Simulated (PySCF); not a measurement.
Compound: C5H4FNSe.
SMILES with atom numbers: `[N:1]#[C:2][C@:3]1([F:4])[CH2:5][CH:6]=[CH:7][Se:8]1` (hydrogens: H9, H10 on C5; H11 on C6; H12 on C7)

Structure used (GFN2-xTB), in Å, numbered top down from 1:
```
atom  x, y, z in Å
N1     3.190    0.270   -0.679
C2     2.188    0.227   -0.130
C3     0.898    0.178    0.512
F4     1.051   -0.039    1.863
C5    -0.027   -0.885   -0.096
C6    -1.395   -0.313   -0.304
C7    -1.554    0.996   -0.168
Se8   -0.004    1.975    0.315
H9    -0.057   -1.739    0.586
H10    0.381   -1.232   -1.051
H11   -2.198   -0.980   -0.572
H12   -2.472    1.540   -0.302
```

The closed-shell SCF was solved with PySCF and density fitting under several settings on one GFN2-xTB geometry (grid level 2 and gas phase unless stated).

```csv
settings,basis functions,SCF cycles,E (Eh),HOMO (eV),LUMO (eV),dipole (D)
PBE0/pcSseg-1,180,13,-2748.0668,-6.76,-1.40,4.13
PBE0/def2-SVPD,216,12,-2747.8300,-6.76,-1.50,4.20
B97-2/def2-SVPD,216,13,-2749.0112,-6.52,-1.55,4.18
```

Problem. Estimate the row for these settings: PW91/pcSseg-1, fitting basis def2-universal-jkfit, energy threshold 1e-08 Eh.

Solution. 
```tsv
settings	basis functions	SCF cycles	E (Eh)	HOMO (eV)	LUMO (eV)	dipole (D)
PW91/pcSseg-1, fitting basis def2-universal-jkfit, energy threshold 1e-08 Eh	180	12	-2748.7894	-5.72	-2.36	3.94
```

Problem. Over all rows, what range does the HOMO–LUMO gap span?

Solution. From 3.36 eV (PW91/pcSseg-1, fitting basis def2-universal-jkfit, energy threshold 1e-08 Eh) to 5.36 eV (PBE0/pcSseg-1). The functional of the narrowest has no exact exchange, that of the widest 25 % exact exchange.

Problem. And the dipole moment?

Solution. From 3.94 D (PW91/pcSseg-1, fitting basis def2-universal-jkfit, energy threshold 1e-08 Eh) to 4.20 D (PBE0/def2-SVPD); the largest is 1.07 times the smallest, and the median is 4.15 D.

Problem. Compare two rows with the functional PBE0: PBE0/pcSseg-1 and PBE0/def2-SVPD. Which energy is lower, and by how much?

Solution. PBE0/pcSseg-1 (180 functions) lies 0.2368 Eh or 149 kcal/mol below PBE0/def2-SVPD (216 functions). The smaller set gives the lower energy; the two sets aren't nested, so the variational bound doesn't order them by size.

Whole jobs, the steps after the SCF included, on an Intel Xeon Platinum 8488C with one thread, shared host:

| settings | work after the SCF | wall time | peak memory |
| --- | --- | --- | --- |
| PBE0/pcSseg-1 | shieldings, ring-centre shieldings, charges and field gradients, density and orbital grids written | 33 s | 0.88 GiB |
| PBE0/def2-SVPD | 6 singlets by full TDDFT, 2 Tamm–Dancoff triplets, polarisability, density and orbital grids written | 40 s | 0.90 GiB |
| B97-2/def2-SVPD | spin–spin couplings from 11 perturbed nuclei, spin–dipole term for 2 of them | 53 s | 0.95 GiB |
| PW91/pcSseg-1, fitting basis def2-universal-jkfit, energy threshold 1e-08 Eh | shieldings, ring-centre shieldings, charges and field gradients | 33 s | 0.68 GiB |

Cycle counts include a coarse-grid stage where the run had one.

One conformer stands for the species.
